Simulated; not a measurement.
Species: neutral meitnerium. Configuration: [Rn] 5f14 6d8 7s1 (a chosen configuration; the ground configuration is not known). Calculated with a radial shooting solver on a logarithmic mesh with Libxc functionals: Dirac Kohn-Sham, LDA (Slater exchange, Perdew-Wang correlation), spin-unpolarised, spherical densities, point nucleus; open shells fill j = l - 1/2 first.

Unscreened Slater integrals over Kohn-Sham orbitals (cm^-1). Large and small components are both included. Empty in this configuration: 7p1/2.

F0(6d5/2,6d5/2): 93571
F2(6d5/2,6d5/2): 47744
F4(6d5/2,6d5/2): 31240
F0(6d5/2,6d3/2): 98091
F2(6d5/2,6d3/2): 50111
G2(6d5/2,6d3/2): 49814
G4(6d5/2,6d3/2): 32734
F0(6d5/2,7s1/2): 80085
G2(6d5/2,7s1/2): 31726
F0(6d5/2,6p3/2): 111820
F2(6d5/2,6p3/2): 52119
G1(6d5/2,6p3/2): 58041
G3(6d5/2,6p3/2): 36099
F0(6d5/2,7p1/2): 64692
G3(6d5/2,7p1/2): 15323
F0(6d3/2,6d3/2): 103310
F2(6d3/2,6d3/2): 53396
F0(6d3/2,7s1/2): 82597
G2(6d3/2,7s1/2): 28702
F0(6d3/2,6p3/2): 119740
F2(6d3/2,6p3/2): 58839
G1(6d3/2,6p3/2): 69480
G3(6d3/2,6p3/2): 43183
F0(6d3/2,7p1/2): 65973
G1(6d3/2,7p1/2): 19244
F0(7s1/2,7s1/2): 72694
F0(7s1/2,6p3/2): 89066
G1(7s1/2,6p3/2): 12320
F0(7s1/2,7p1/2): 61065
G1(7s1/2,7p1/2): 37740
F0(6p3/2,6p3/2): 148060
F2(6p3/2,6p3/2): 80872
F0(6p3/2,7p1/2): 69000
G2(6p3/2,7p1/2): 4206.1
F0(7p1/2,7p1/2): 53833

The run behind this took 0.33 s on one thread of Arm Neoverse N1. The host was shared, so the time is rough.
